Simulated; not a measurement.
All-electron atom: a nucleus of charge 87.5 with 85 electrons in [Hg] 6p5.

Calculated with a radial shooting solver on a logarithmic mesh with Libxc functionals: scalar-relativistic Kohn-Sham, PBE, spin-unpolarised, spherical densities, point nucleus.

Energy parts (eV):
part                       energy
total                  -669764.39
kinetic                 773373.14
electron-nucleus      -1682407.97
Hartree                 251011.28
exchange-correlation    -11740.83

Orbitals (lengths in bohr, moments of r in powers of bohr):
1s: occ. 2; eigenvalue (eV) -102845.6; <r^2> 0.0003003
2s: occ. 2; eigenvalue (eV) -18873.89; <r^2> 0.004519
2p: occ. 6; eigenvalue (eV) -15923.74; <r^2> 0.003950
3s: occ. 2; eigenvalue (eV) -4684.064; <r^2> 0.02897
3p: occ. 6; eigenvalue (eV) -3854.375; <r^2> 0.03057
3d: occ. 10; eigenvalue (eV) -3080.796; <r^2> 0.02538
4s: occ. 2; eigenvalue (eV) -1156.678; <r^2> 0.1357
4p: occ. 6; eigenvalue (eV) -885.2927; <r^2> 0.1570
4d: occ. 10; eigenvalue (eV) -594.0198; <r^2> 0.1732
4f: occ. 14; eigenvalue (eV) -278.5244; <r^2> 0.1816
5s: occ. 2; eigenvalue (eV) -252.2405; <r^2> 0.6127
5p: occ. 6; eigenvalue (eV) -171.6962; <r^2> 0.7849
5d: occ. 10; eigenvalue (eV) -83.4372; <r^2> 1.167
6s: occ. 2; eigenvalue (eV) -50.9554; <r^2> 3.181
6p: occ. 5; eigenvalue (eV) -32.7669; <r^2> 4.786

The highest occupied level is 6p at -32.767 eV. The density falls to 0.001 e/bohr^3 at r = 3.85 bohr.

Timing: the calculation behind this took 0.17 s of wall time on one thread (processor not recorded).
